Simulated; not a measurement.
Input (PBE/def2-TZVP):

Input:
```yaml
crystal:
  periodic: [false, false, false]
  atoms:
    - {symbol: Mg, position_ang: [-0.00000000, -0.00000000, -1.30205059]}
    - {symbol: Cl, position_ang: [0.00000000, 0.00000000, 0.91909453]}
basis:
  gaussian:
    orbitals: def2-TZVP
hamiltonian:
  xc: {name: PBE}
magnetization: {spin_polarized: true, initial_magnetization: 1}
relax: {f_tol: 0.003, max_steps: 100}
```

End of the output:

```
reference -17960.18368979 eV, -660.0245767500 hartree; 15, 14 occupied and 54, 55 virtual orbitals, 544 factors
relax step   1: F+E_penalty+E_count = -17960.18365206 eV  Δ(F+E_penalty+E_count) = +0.000e0 eV  max|allowed force component| = 4.570e-2 eV/Å  Δτ_max = 0.0000 Å  (24 SCF iters, accepted)
these checks for a lower state are left out or cut short: starts, cluster_reference, orbital_swaps, neighbouring_geometries, increment
integrals: 0.01 GiB planned
544 factors; their error is unknown
mean field: 0.16 GiB planned
mean field evaluation 16: about -17960.1837 eV, gradient 4.2e-2 eV
mean field -17960.18373820 eV, -660.0245785291 hartree, gradient 2.0e-5 eV, S^2 0.750534; 0 other end points of the search recorded, 0 dependent functions left out
the calculation of the forces begins
reference -17960.18377593 eV, -660.0245799156 hartree; 15, 14 occupied and 54, 55 virtual orbitals, 544 factors
relax step   2: F+E_penalty+E_count = -17960.18373820 eV  Δ(F+E_penalty+E_count) = -8.615e-5 eV  max|allowed force component| = 1.748e-2 eV/Å  Δτ_max = 0.0014 Å  (19 SCF iters, accepted)
these checks for a lower state are left out or cut short: starts, cluster_reference, orbital_swaps, neighbouring_geometries, increment
integrals: 0.01 GiB planned
544 factors; their error is unknown
mean field: 0.16 GiB planned
mean field -17960.18375318 eV, -660.0245790796 hartree, gradient 1.2e-5 eV, S^2 0.750535; 0 other end points of the search recorded, 0 dependent functions left out
the calculation of the forces begins
reference -17960.18379091 eV, -660.0245804660 hartree; 15, 14 occupied and 54, 55 virtual orbitals, 544 factors
relax step   3: F+E_penalty+E_count = -17960.18375318 eV  Δ(F+E_penalty+E_count) = -1.498e-5 eV  max|allowed force component| = 1.040e-4 eV/Å  Δτ_max = 0.0008 Å  (19 SCF iters, accepted)
integrals: 0.01 GiB planned
544 factors; their error is unknown
mean field: 0.16 GiB planned
mean field evaluation 32: about -17960.1889 eV, gradient 4.7e-2 eV
mean field -17960.18375318 eV, -660.0245790796 hartree, gradient 1.2e-5 eV, S^2 0.750535; 1 other end points of the search recorded, 0 dependent functions left out
the calculation of the forces begins
reference -17960.18379091 eV, -660.0245804660 hartree; 15, 14 occupied and 54, 55 virtual orbitals, 544 factors
Total energy: -17960.18379091 eV, -660.0245804660 hartree
Atom 0 at    -0.000000     0.000000    -1.304264 Å, force     0.000000    -0.000000    -0.000104 eV/Å
Atom 1 at     0.000000    -0.000000     0.921308 Å, force    -0.000000     0.000000     0.000104 eV/Å
Dipole moment:    -0.000000     0.000000    -0.681761 e Å
```
